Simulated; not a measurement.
Values are calculated unless marked as measured or tabulated.
Species: the thorium ion Th26+. Configuration: [Kr] 4d10 4f14 5s2 5p2. Code: a radial shooting solver on a logarithmic mesh with Libxc functionals. Model: non-relativistic Kohn-Sham, LB94 model potential, spin-polarised, spherical densities, point nucleus; open shells are filled with parallel spins first (spin-orbit coupling, left out, can overturn this in heavy ions); relativity is left out, which matters for an element this heavy.

Unscreened Slater integrals over Kohn-Sham orbitals (eV). They are taken over the spin-up orbitals.

integral,value
"F0(5p,5p)",33.404
"F2(5p,5p)",18.038
"F0(5p,5s)",33.779
"G1(5p,5s)",23.427
"F0(5p,4f)",41.070
"F2(5p,4f)",13.093
"G2(5p,4f)",3.8351
"G4(5p,4f)",3.6473
"F0(5p,4d)",40.790
"F2(5p,4d)",13.543
"G1(5p,4d)",3.7944
"G3(5p,4d)",3.8653
"F0(5s,5s)",34.174
"F0(5s,4f)",41.774
"G3(5s,4f)",3.9107
"F0(5s,4d)",41.481
"G2(5s,4d)",4.0644
"F0(4f,4f)",69.826
"F2(4f,4f)",36.282
"F4(4f,4f)",23.490
"F6(4f,4f)",17.124
"F0(4f,4d)",67.466
"F2(4f,4d)",33.599
"F4(4f,4d)",21.763
"G1(4f,4d)",36.139
"G3(4f,4d)",24.250
"G5(4f,4d)",17.608
"F0(4d,4d)",66.264
"F2(4d,4d)",33.976
"F4(4d,4d)",22.983

Derived for the open shells (J is the average intra-shell exchange parameter used in DFT+U). 5p: J = F2/5 = 3.608 eV.

Time and hardware: the calculation behind this needed 0.21 s of wall time on one thread (processor not recorded).
